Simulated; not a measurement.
Reactions of CH5O3Ta, SMILES `[CH3][Ta](=[O])([OH])[OH]`.

Isolated molecules relaxed with PBE0-D4/def2-TZVP; ΔE leaves out vibrations. CCSD(T)/CBS is the MP2 limit (def2-TZVPP, def2-QZVPP) plus CCSD(T) − MP2 in def2-TZVPP, frozen cores. This one scheme is used for every species. def2 core potentials past Kr. For Ta outer-core shells are correlated without core-valence functions, which leaves a few kJ/mol of doubt a bond. One conformer a species, not always the lowest.

```
                                                             reaction  CCSD(T)/CBS(def2) (kJ/mol)
 `[CH3][Ta](=[O])([OH])[OH]` + HCl → `[O]=[Ta]([OH])([OH])[Cl]` + CH₄                        -146
 `[CH3][Ta](=[O])([OH])[OH]` + H₂O → `[O]=[Ta]([OH])([OH])[OH]` + CH₄                        -104
`[CH3][Ta](=[O])([OH])[OH]` + NH₃ → `[NH2][Ta](=[O])([OH])[OH]` + CH₄                           ?
  `[CH3][Ta](=[O])([OH])[OH]` + H–F → `[O]=[Ta]([OH])([OH])[F]` + CH₄                        -176
```

Q: Fill in the missing values. (Best estimate.)

A: the program gave: `[CH3][Ta](=[O])([OH])[OH]` + NH₃ → `[NH2][Ta](=[O])([OH])[OH]` + CH₄: -87.7 kJ/mol.

Largest T1 diagnostic: 0.020, for `[O]=[Ta]([OH])([OH])[F]`.

Wall times of runs on species here (2 to 10 atoms): PBE0-D4/def2-TZVPP single point (10 runs), 0.15 to 11 s each; CCSD(T)/def2-TZVPP single point (10 runs), 0.25 s to 6.1 min each. They ran on 2 to 4 threads of various AMD EPYC and Arm Neoverse processors (where recorded). Some hosts were shared, so the times are rough. The program was a development build.
